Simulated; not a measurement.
The numbers below are computed, except where a source is named.
Species: Kr3+. Configuration: [Ar] 3d8 4s2 4p3 4d2 (not the ground configuration).

Code: a radial shooting solver on a logarithmic mesh with Libxc functionals. Model: scalar-relativistic Kohn-Sham, exchange-only B88, spin-polarised, spherical densities, finite nucleus; open shells are filled with parallel spins first; Fermi nuclear charge, rms radius 4.1884 fm.

Energy parts (Ry):
| part | energy |
|---|---|
| total | -5556.44034 |
| kinetic | 5687.42661 |
| electron-nucleus | -13240.41897 |
| Hartree | 2181.75586 |
| exchange | -185.20383 |

Orbitals (lengths in bohr, moments of r in powers of bohr):
orbital,occ.,eigenvalue (Ry),<r^2>,<1/r>,<r^4>
1s up,1,-1046.976,0.002319,36.76,0.00001386
1s down,1,-1046.948,0.002318,36.76,0.00001386
2s up,1,-143.4068,0.03971,8.162,0.002721
2s down,1,-143.1877,0.03964,8.169,0.002712
2p up,3,-127.5299,0.03137,7.983,0.001968
2p down,3,-127.3515,0.03130,7.989,0.001959
3s up,1,-24.97102,0.3111,2.756,0.1512
3s down,1,-24.64574,0.3118,2.748,0.1516
3p up,3,-19.89645,0.3237,2.614,0.1731
3p down,3,-19.56610,0.3245,2.606,0.1734
3d up,5,-11.55962,0.3319,2.377,0.2201
3d down,3,-11.19957,0.3327,2.371,0.2197
4s up,1,-5.20945,2.087,0.9914,6.479
4s down,1,-4.71823,2.094,0.9976,6.626
4p up,3,-3.90938,2.584,0.8824,10.22
4p down,0,-3.41714,2.656,0.8789,11.08
4d up,2,-2.06936,4.488,0.6615,33.10
4d down,0,-1.64355,5.340,0.6160,49.43
5s up,0,-1.68713,10.79,0.4249,164.9
5p up,0,-1.33638,14.19,0.3703,287.0

The highest occupied level is 4d up at -28.155 eV. The configuration is held as typed, so some empty levels lie below it. The density falls to 0.001 e/bohr^3 at r = 3.55 bohr. Spin moment in Bohr magnetons: 7.

The run behind this took 0.27 s of wall time on one thread (processor not recorded).
